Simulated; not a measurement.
Input:

```yaml
crystal:
  periodic: [false, false, false]
  atoms:
    - { symbol: B, position_ang: [0.0, 0.0, 0.0] }
    - { symbol: O, position_ang: [0.0, 0.0, 1.76] }
    - { symbol: H, position_ang: [-0.9095, -0.2814, 2.0971] }
    - { symbol: F, position_ang: [1.1431, 0.0, -0.66] }
    - { symbol: "N", position_ang: [-1.3423, 0.0, -0.775] }
    - { symbol: H, position_ang: [-2.0112, -0.8164, -0.6764] }
    - { symbol: H, position_ang: [-1.5914, 0.8164, -1.4036] }
    - { symbol: Si, position_ang: [0.1008, 2.1328, 0.7095] }
    - { symbol: H, position_ang: [0.6771, 2.1737, 2.0503] }
    - { symbol: H, position_ang: [0.9351, 2.9107, -0.2019] }
    - { symbol: H, position_ang: [-1.2441, 2.7001, 0.741] }
    - { symbol: H, position_ang: [0.0529, 1.1188, 1.7067] }
basis:
  gaussian: { orbitals: "6-31G*" }
hamiltonian:
  xc: pbe
relax:
  f_tol: 0.15
  max_steps: 25
  restrain:
    - { distance: [0, 7], at: 1.95, k: 30.0 }
    - { distance: [11, 1], at: 1.01, k: 30.0 }
    - { distance: [0, 1], at: 2.61, k: 30.0 }
    - { distance: [11, 7], at: 2.66, k: 30.0 }
```

Command:

```bash
$ dft run input.yaml --threads 2 --pin off --max-ram 3072MiB --backend cpu --events-out ev --progress --plain --runs-dir out
```

Hardware: 2 threads of AMD EPYC 9B14 (Zen 4) (shared host).

Question: Roughly how long does this run take, and how much memory?

Answer: 17 s, with a peak of 0.2 GiB, for 10 ionic steps.
